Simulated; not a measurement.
Exchange energies: the exact (Fock) value of the Kohn-Sham orbitals and density-functional approximations, as 100 (|E| - |E exact|)/|E exact|, negative where the magnitude is too small. Species: Sr [Kr] 5s2; Ne [Ne]; Au [Xe] 4f14 5d10 6s1; Rg [Rn] 5f14 6d10 7s1. Method: non-relativistic Kohn-Sham, exchange-only LDA, spin-polarised, spherical densities, point nucleus; computed with a radial shooting solver on a logarithmic mesh with Libxc functionals. Every spin shell is full or empty, so the densities are truly spherical. Functionals are evaluated on that one density, not self-consistently.

[
 {"functional": "exact (hartree)", "Sr": "-101.752", "Ne": "-11.9739", "Au": "-337.881", "Rg": "-586.687"},
 {"functional": "LDA", "Sr": "-5.41", "Ne": "-8.66", "Au": "-3.77", "Rg": "-3.29"},
 {"functional": "B88", "Sr": "+0.07", "Ne": "+0.50", "Au": "+0.11", "Rg": "+0.03"},
 {"functional": "PBE", "Sr": "-0.40", "Ne": "-0.08", "Au": "-0.30", "Rg": "-0.35"},
 {"functional": "RPBE", "Sr": "-0.16", "Ne": "+0.67", "Au": "-0.18", "Rg": "-0.26"},
 {"functional": "OPTX", "Sr": "+0.93", "Ne": "+0.34", "Au": "+1.93", "Rg": "+2.25"},
 {"functional": "WC", "Sr": "-0.93", "Ne": "-1.39", "Au": "-0.58", "Rg": "-0.56"},
 {"functional": "AM05", "Sr": "-5.00", "Ne": "-7.32", "Au": "-3.58", "Rg": "-3.15"},
 {"functional": "EV93", "Sr": "-0.06", "Ne": "+2.48", "Au": "-0.47", "Rg": "-0.61"},
 {"functional": "APBE", "Sr": "+0.42", "Ne": "+1.19", "Au": "+0.30", "Rg": "+0.16"},
 {"functional": "TPSS", "Sr": "-0.13", "Ne": "+0.83", "Au": "-0.38", "Rg": "-0.52"},
 {"functional": "revTPSS", "Sr": "-0.83", "Ne": "+0.26", "Au": "-0.86", "Rg": "-0.89"},
 {"functional": "SCAN", "Sr": "+0.24", "Ne": "+0.62", "Au": "+0.09", "Rg": "-0.05"},
 {"functional": "r2SCAN", "Sr": "-0.04", "Ne": "+0.45", "Au": "-0.14", "Rg": "-0.27"},
 {"functional": "TASK", "Sr": "-2.44", "Ne": "-2.45", "Au": "-1.81", "Rg": "-1.62"},
 {"functional": "MVS", "Sr": "+0.03", "Ne": "+0.23", "Au": "+0.10", "Rg": "0.00"}
]

Run times: 4 timed runs behind this needed 0.1 to 0.39 s of wall time each, on one thread (processor not recorded).
